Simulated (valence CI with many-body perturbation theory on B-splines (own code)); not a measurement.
**Sg92+: calculated level list**

Calculated by valence CI with perturbative core correlation (CI+MBPT): four valence electrons over a frozen Dirac-Fock core [Ne], a basis of 9 s, 9 p, 8 d, 6 f, 3 g, 1 h functions for each j, with the one-electron correlation potential Σ1, the two-electron term Σ2, the three-electron term Σ3, Breit, model QED; selected CI, second order for the rest, scaled by the run's own slope (own B-spline code, finite nucleus).

No measured spectrum was set against this ion. As an estimate, large intervals hold to a few tenths of a per cent, small ones and those within an open d or f shell to about a per cent.

Levels 1 to 45 of 47, with energies above the lowest level, (3s^2 3p1/2^2) J=0. "Leading %" is the weight of the configuration and term that name the level; weights of strongly mixed levels are sums over their largest components and can fall short, so below about 35 % the name and the second component can differ from the true leading terms, or belong to a minority configuration. In the jj column 3d3/2^4 stands for four electrons in 3d with j = 3/2. Lifetimes count E1, E2, E3, M1 and M2 decay at the calculated energies, and are blank where another channel may lead or the interval is too uncertain; long ones can be off by a factor of two.

| No. | Configuration | Term | J | E (Ry) | Leading % | Second component | g | Lifetime | Leading jj |
| --- | --- | --- | --- | --- | --- | --- | --- | --- | --- |
| 1 | 3s²3p² | ³P | 0 | 0.00 | 67 | 33 % 3s²3p² ¹S |  |  | 3s^2 3p1/2^2 (100 %) |
| 2 | 3s²3p² | ³P | 1 | 160.50 | 100 |  | 1.474 | 17.5 ps | 3s^2 3p1/2 3p3/2 (100 %) |
| 3 | 3s²3p² | ¹D | 2 | 161.43 | 66 | 34 % 3s²3p² ³P | 1.135 | 170 ps | 3s^2 3p1/2 3p3/2 (100 %) |
| 4 | 3s3p³ | ³P° | 2 | 183.37 | 48 | 23 % 3s3p³ ⁵S° | 1.455 | 12.9 ps | 3s 3p1/2^2 3p3/2 (96 %) |
| 5 | 3s3p³ | ¹P° | 1 | 185.75 | 22 | 20 % 3s3p³ ³D° | 1.020 | 90.2 fs | 3s 3p1/2^2 3p3/2 (68 %) |
| 6 | 3s²3p3d | ³F° | 2 | 186.06 | 73 | 19 % 3s²3p3d ¹D° | 0.753 | 32.3 ps | 3s^2 3p1/2 3d3/2 (97 %) |
| 7 | 3s²3p3d | ³D° | 1 | 192.49 | 34 | 22 % 3s²3p3d ¹P° | 0.912 | 5.80 fs | 3s^2 3p1/2 3d3/2 (68 %) |
| 8 | 3s3p²3d | ³D | 1 | 209.55 | 48 | 33 % 3s3p²3d ⁵F | 0.460 | 6.94 ps | 3s 3p1/2^2 3d3/2 (100 %) |
| 9 | 3s3p²3d | ³D | 2 | 210.49 | 30 | 15 % 3s3p²3d ³F | 1.079 | 6.39 ps | 3s 3p1/2^2 3d3/2 (100 %) |
| 10 | 3s²3p3d | ³P° | 2 | 219.62 | 48 | 35 % 3s²3p3d ³D° | 1.264 | 409 fs | 3s^2 3p1/2 3d5/2 (99 %) |
| 11 | 3s²3p3d | ³F° | 3 | 219.95 | 46 | 32 % 3s²3p3d ¹F° | 1.081 | 492 fs | 3s^2 3p1/2 3d5/2 (100 %) |
| 12 | 3s3p²3d | ³D | 3 | 242.57 | 39 | 16 % 3s3p²3d ⁵D | 1.309 | 481 fs | 3s 3p1/2^2 3d5/2 (100 %) |
| 13 | 3s3p²3d | ³D | 2 | 244.35 | 26 | 23 % 3s3p²3d ³F | 1.031 | 452 fs | 3s 3p1/2^2 3d5/2 (100 %) |
| 14 | 3s²3p² | ³P | 2 | 323.05 | 66 | 34 % 3s²3p² ¹D | 1.301 | 4.30 ps | 3s^2 3p3/2^2 (99 %) |
| 15 | 3s²3p² | ¹S | 0 | 325.41 | 66 | 32 % 3s²3p² ³P |  | 5.34 ps | 3s^2 3p3/2^2 (99 %) |
| 16 | 3s3p³ | ³D° | 2 | 342.40 | 50 | 43 % 3s3p³ ⁵S° | 1.491 | 64.5 fs | 3s 3p1/2 3p3/2^2 (93 %) |
| 17 | 3s3p³ | ³D° | 3 | 344.74 | 94 |  | 1.289 | 94.6 fs | 3s 3p1/2 3p3/2^2 (94 %) |
| 18 | 3s3p³ | ³P° | 0 | 345.52 | 76 | 24 % 3s²3p3d ³P° |  | 69.6 fs | 3s 3p1/2 3p3/2^2 (76 %) |
| 19 | 3s3p³ | ¹D° | 2 | 346.89 | 44 | 21 % 3s²3p3d ³D° | 1.105 | 31.8 fs | 3s 3p1/2 3p3/2^2 (57 %) |
| 20 | 3s3p³ | ³P° | 1 | 347.32 | 22 | 20 % 3s²3p3d ³P° | 1.215 | 49.5 fs | 3s 3p1/2 3p3/2^2 (65 %) |
| 21 | 3s3p³ | ³P° | 1 | 349.26 | 36 | 25 % 3s3p³ ³S° | 1.302 | 9.09 fs | 3s 3p1/2 3p3/2^2 (99 %) |
| 22 | 3s²3p3d | ³F° | 3 | 351.17 | 49 | 38 % 3s²3p3d ¹F° | 1.053 | 13.7 fs | 3s^2 3p3/2 3d3/2 (95 %) |
| 23 | 3s²3p3d | ³P° | 0 | 352.68 | 75 | 24 % 3s3p³ ³P° |  | 8.28 fs | 3s^2 3p3/2 3d3/2 (75 %) |
| 24 | 3s²3p3d | ³P° | 1 | 352.73 | 34 | 26 % 3s²3p3d ³D° | 1.130 | 6.27 fs | 3s^2 3p3/2 3d3/2 (65 %) |
| 25 | 3s3p³ | ¹D° | 2 | 352.98 | 33 | 28 % 3s²3p3d ³D° | 1.038 | 5.23 fs | 3s^2 3p3/2 3d3/2 (51 %) |
| 26 | 3s3p²3d | ⁵F | 2 | 366.75 | 36 | 16 % 3s3p²3d ³F | 1.067 | 362 fs | 3s 3p1/2 3p3/2 3d3/2 (89 %) |
| 27 | 3s3p²3d | ⁵D | 0 | 367.29 | 77 | 14 % 3s3p²3d ³P |  | 1.78 ps | 3s 3p1/2 3p3/2 3d3/2 (97 %) |
| 28 | 3s3p²3d | ⁵D | 1 | 367.52 | 47 | 24 % 3s3p²3d ⁵F | 1.073 | 452 fs | 3s 3p1/2 3p3/2 3d3/2 (100 %) |
| 29 | 3s3p²3d | ⁵F | 3 | 368.19 | 39 | 36 % 3s3p²3d ³F | 1.091 | 390 fs | 3s 3p1/2 3p3/2 3d3/2 (100 %) |
| 30 | 3s3p²3d | ³G | 4 | 370.24 | 33 | 23 % 3s3p²3d ¹G | 1.111 | 4.35 ps | 3s 3p1/2 3p3/2 3d3/2 (99 %) |
| 31 | 3p⁴ | ³P | 2 | 370.51 | 32 | 16 % 3p⁴ ¹D | 1.251 | 46.2 fs | 3s 3p1/2 3p3/2 3d3/2 (50 %) |
| 32 | 3s3p²3d | ³F | 2 | 371.61 | 48 | 12 % 3s²3d² ³F | 0.898 | 29.4 fs | 3s 3p1/2 3p3/2 3d3/2 (82 %) |
| 33 | 3p⁴ | ¹S | 0 | 372.39 | 35 | 18 % 3p⁴ ³P |  | 41.0 fs | 3p1/2^2 3p3/2^2 (53 %) |
| 34 | 3s3p²3d | ¹F | 3 | 372.89 | 26 | 20 % 3s3p²3d ³G | 1.086 | 11.9 fs | 3s 3p1/2 3p3/2 3d3/2 (100 %) |
| 35 | 3s3p²3d | ³P | 1 | 373.55 | 21 | 16 % 3s3p²3d ³D | 1.257 | 11.2 fs | 3s 3p1/2 3p3/2 3d3/2 (100 %) |
| 36 | 3s3p²3d | ³G | 3 | 373.76 | 27 | 18 % 3s3p²3d ³F | 1.057 | 11.5 fs | 3s 3p1/2 3p3/2 3d3/2 (100 %) |
| 37 | 3s3p²3d | ³D | 1 | 373.91 | 41 | 18 % 3s3p²3d ⁵P | 1.108 | 10.8 fs | 3s 3p1/2 3p3/2 3d3/2 (100 %) |
| 38 | 3s3p²3d | ³D | 2 | 374.55 | 16 | 12 % 3p⁴ ³P | 1.215 | 7.65 fs | 3s 3p1/2 3p3/2 3d3/2 (80 %) |
| 39 | 3s²3d² | ³F | 2 | 376.86 | 23 | 19 % 3s3p²3d ³F | 0.982 | 5.75 fs | 3s 3p1/2 3p3/2 3d3/2 (47 %) |
| 40 | 3s3p²3d | ³D | 1 | 377.47 | 35 | 28 % 3s3p²3d ¹P | 0.994 | 5.58 fs | 3s 3p1/2 3p3/2 3d3/2 (100 %) |
| 41 | 3s²3d² | ³P | 0 | 377.89 | 25 | 24 % 3p⁴ ¹S |  | 7.09 fs | 3s^2 3d3/2^2 (39 %) |
| 42 | 3s²3p3d | ³F° | 4 | 379.53 | 99 |  | 1.221 | 10.8 ps | 3s^2 3p3/2 3d5/2 (99 %) |
| 43 | 3s²3p3d | ¹D° | 2 | 380.81 | 45 | 43 % 3s²3p3d ³P° | 1.191 | 552 fs | 3s^2 3p3/2 3d5/2 (99 %) |
| 44 | 3s²3d² | ³F | 2 | 381.40 | 32 | 16 % 3s3p²3d ³F | 0.893 | 3.84 fs | 3s 3p1/2 3p3/2 3d3/2 (49 %) |
| 45 | 3s²3p3d | ³D° | 3 | 382.93 | 68 | 29 % 3s²3p3d ¹F° | 1.202 | 245 fs | 3s^2 3p3/2 3d5/2 (98 %) |

The ionisation energy to 3s²3p ²P°1/2 of the next ion comes out as 16590 eV (NIST: 16600 ± 400 eV (theoretical)). All 47 levels together are meant to be complete up to 385.33 Ry.

Cost: the calculation behind this took 31 s of wall time on one thread of Arm Neoverse V1. The host was shared with other jobs, which can slow a run.
